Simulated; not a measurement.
Coupled-cluster diagnostics for GeHMe3 (C3H10Ge).

Geometry of the singlet (PBE-D4/def2-SVP):

```xyz
14

C    -0.396   -0.976    1.541
C    -1.358    0.385   -1.221
C     1.640    0.881   -0.137
Ge    0.166   -0.421   -0.265
H     0.658   -1.674   -1.055
H    -1.213   -1.723    1.487
H    -0.761   -0.101    2.116
H     0.452   -1.427    2.095
H    -1.060    0.700   -2.241
H    -1.726    1.276   -0.675
H    -2.193   -0.338   -1.311
H     1.967    1.205   -1.145
H     2.511    0.438    0.385
H     1.314    1.777    0.428
```

Correlated methods freeze 12 core orbitals; core or outer-core shells of Ge are correlated, in sets that lack core-valence functions.

Problem. Estimate the CCSD(T) correlation energy, the shares of MP2 and (T), T1 and the reference's ⟨S²⟩ for: charge 0, singlet, own geometry in def2-SVP; and the rough time on 4 threads of Arm Neoverse V1 on a shared host.

Solution. 
```
                          state     basis  correlation (eV)  MP2 share (%)  (T) share (%)     T1  ⟨S²⟩ (pure)  wall time
charge 0, singlet, own geometry  def2-SVP           -20.468           90.3            2.8  0.008  0.00 (0.00)       14 s
```
Customary marks for T1 are 0.02 (closed shells), 0.045 (open shells) and about 0.05 (3d metals). T1 stays under 0.02 throughout.
